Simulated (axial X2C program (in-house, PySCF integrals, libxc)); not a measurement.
## Levels of LvH by electron attachment to LvH⁺ (EOM-EA-CCSD)

Computed with an axial X2C code built on PySCF integrals: two-component X2C with atomic mean-field Coulomb and Gaunt terms, Gaussian nuclei, basis Lv dyall-acv3z, H dyall-av3z with contracted cores.

R = 2.318 Å (1.150 times 2.016 Å, the PBE0 minimum at charge 0 for the lowest determinant).

Levels of LvH obtained by attaching an electron to LvH⁺:

```
  Ω  binding energy (eV)  above lowest (cm⁻¹)                  attached spinor  one-particle weight
3/2                6.855                    0                        93% Lv pπ                 0.97
1/2                5.233                13084   30% Lv pσ, 22% H sσ, 18% Lv sσ                 0.95
1/2                3.249                29088   44% Lv sσ, 18% H sσ, 14% Lv dσ                 0.96
1/2                2.367                36200  57% Lv pπ, 20% Lv pσ, 14% Lv dσ                 0.98
1/2                1.960                39482             59% Lv pσ, 30% Lv pπ                 0.99
3/2                1.898                39980                        96% Lv pπ                 0.99
```

This point took 25 s on 1 thread of Intel(R) Xeon(R) Processor @ 2.30GHz, on a shared host.

Reference electrons by ω block (each with its −ω partner): 1/2: 31, 3/2: 17, 5/2: 8, 7/2: 2. 16 electrons of LvH⁺ correlated (inner shells frozen), 92 natural virtual spinors (a truncated set); levels can be off by some tenths of an eV. Roots sought by Ω: (1/2: 5, 3/2: 4, 5/2: 2, 7/2: 1); the list ends where they run out and leaves out roots under 60 % one-particle weight. The solver can skip a root, and states that need a further excitation, which the method places far too high, are missing though they may lie low or lowest. T1 of the reference 0.019 (Lee–Taylor). The reference was not checked to be the lowest state of its species. Number of frozen shells: Lv 6 s, 5 p, 3 d, 2 f; H none.
